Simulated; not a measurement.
Reaction (ligand exchange at the Se–Si bond): `C[Se][SiH]([Se]C)[Se]C` + `[AsH3]` → `C[Se][AsH2]` + `C[Se][SiH2][Se]C`

Program: an electronic-structure code. Geometries: PBE0-D4/def2-TZVP. ΔE: electronic, gas phase. CBS: MP2 limit from def2 TZ/QZ plus the TZ coupled-cluster correction, frozen cores. DFT in def2-TZVPP. B3LYP here is the variant with VWN-RPA as its local correlation; programs differ in this. For As, Se outer-core shells are correlated without core-valence functions, which leaves a few kJ/mol of doubt a bond. Scalar relativity is left out up to krypton. One conformer a species, not always the lowest.

**Question.** Is it downhill or uphill in electronic energy at CCSD(T)/CBS, and by how much? (An estimate is asked.)

**Answer.** The calculation gave: Uphill: ΔE = +48.5 kJ/mol.

**Question.** What do these levels give: PBE-D4, B3LYP-D4, PBE, PBE0, B3LYP, MP2/def2-TZVPP, SCS-MP2/def2-TZVPP, CCSD(T)/def2-TZVPP, HF/def2-QZVPP, HF/CBS(def2), MP2/CBS(def2), CCSD/CBS(def2)? (Estimate.)

**Answer.** Computed: PBE-D4 44.6, B3LYP-D4 42.5, PBE 35.0, PBE0 36.6, B3LYP 27.1, MP2/def2-TZVPP 52.9, SCS-MP2/def2-TZVPP 44.9, CCSD(T)/def2-TZVPP 46.6, HF/def2-QZVPP 23.9, HF/CBS(def2) 23.8, MP2/CBS(def2) 54.8, CCSD/CBS(def2) 45.1 kJ/mol.

Largest T1 diagnostic among the species: 0.011.

In def2-TZVPP, CCSD(T) changes the Hartree–Fock value by +21.6 kJ/mol (the triples alone add +3.4 kJ/mol) and MP2 changes it by +27.9 kJ/mol. The D4 term adds +15.4 kJ/mol with B3LYP and +9.1 kJ/mol with PBE0; it sums over pairs of atoms, weighted by their polarisabilities, and B3LYP, whose exchange is more repulsive, gets the larger term.

Wall times of runs on species here (4 to 17 atoms): PBE-D4/def2-TZVPP single point (4 runs), 0.35 to 3.5 s each on 2 to 4 threads, plus one NVIDIA H100 GPU for 2 of the runs; CCSD(T)/def2-QZVPP single point, 2.5 min on 2 threads. They ran on AMD EPYC 7R13 or Intel Xeon Platinum 8488C (where recorded). Some hosts and some GPUs were shared, so the times are rough. The program was a development build.
